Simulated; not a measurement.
Ionisation of neutral rutherfordium, [Rn] 5f14 6d2 7s2, to [Rn] 5f14 6d1 7s2 as the strength of local exchange is varied. All-electron calculation, non-relativistic Kohn-Sham, Slater X-alpha exchange (alpha = 2/3 is LDA exchange), no correlation, spin-polarised, spherical densities, point nucleus; open shells are filled with parallel spins first (spin-orbit coupling, left out, can overturn this in heavy ions); relativity is left out, which matters for an element this heavy. Program: a radial shooting solver on a logarithmic mesh with Libxc functionals.

| alpha | E(Rf) (hartree) | exchange (hartree) | IE (eV) | -e of the level emptied (eV) | <r> of it (bohr) |
|---|---|---|---|---|---|
| 0.578 | -34251.0886 | -441.4538 | 6.724 | 3.219 (6d) | 2.577 |
| 0.645 | -34302.3007 | -493.3980 | 7.445 | 3.842 (6d) | 2.507 |
| 0.667 | -34319.1341 | -510.4890 | 7.688 | 4.053 (6d) | 2.486 |
| 0.794 | -34416.4775 | -609.4868 | 9.153 | 5.348 (6d) | 2.373 |
| 0.815 | -34432.6013 | -625.9115 | 9.405 | 5.573 (6d) | 2.357 |
| 0.929 | -34520.2678 | -715.3468 | 10.820 | 6.851 (6d) | 2.272 |
| 0.936 | -34525.6584 | -720.8534 | 10.909 | 6.932 (6d) | 2.267 |

NIST Atomic Spectra Database: 6.02 +/- 0.04 eV (theoretical). The central value is not met in this range of alpha. Relativity is left out here, which matters for elements this heavy. Open shells are spherical and high-spin; term and fine-structure splittings are not resolved.

Time and hardware: 14 timed runs behind this took 0.2 to 0.22 s of wall time each (median 0.21 s), on one thread (processor not recorded).
